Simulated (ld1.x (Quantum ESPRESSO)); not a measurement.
PBEsol PAW dataset for titanium, scalar-relativistic all-electron reference.

titanium, PAW, made with ld1.x (Quantum ESPRESSO) 7.5 (PBEsol, scalar-relativistic). Core [Ar], reference 3d2 4s2 4p0. Waves: 4s (bound): rcut 3.00, rcutus 3.25 bohr; 4s channel at 0.9 Ry: rcut 3.00, rcutus 3.25 bohr; 4p (bound, empty): rcut 3.35, rcutus 3.55 bohr; 4p channel at 0.45 Ry: rcut 3.35, rcutus 3.55 bohr; 3d (bound): rcut 2.30, rcutus 2.55 bohr; 3d channel at 2.4 Ry: rcut 2.30, rcutus 2.55 bohr. Local part: all-electron potential smoothed inside 2.75 bohr (lloc = -2). Core correction: Bessel-smoothed model core inside 1.95 bohr. Augmentation charge: PSQ, inside the norm-conserving radii.

What the tests gave:

| Property | Result |
| --- | --- |
| Cutoffs needed | 15 Ry and 18 Ry (the cutoffs (Ry, on a coarse ladder) from which the occupation-weighted sum of valence levels, in a spherical-Bessel basis at the reference potential, stays within 10 and 1 mRy of its value at 400 Ry) |
| Ghost test | no extra level below or beside the all-electron valence levels (s, p, d, f tested) (spherical-Bessel basis up to 400 Ry, 20 bohr box) |
| Largest excitation error | -713 meV (all-electron minus pseudo) for 3d1 4s0 4p0, out of 7 test configurations |
| Lowest eigenvalue of the overlap operator | 0.49 (s channel) |
| Density cutoff estimated by the generator | 83 Ry |

Generation and tests took about 2.6 s on one core of a shared server CPU.
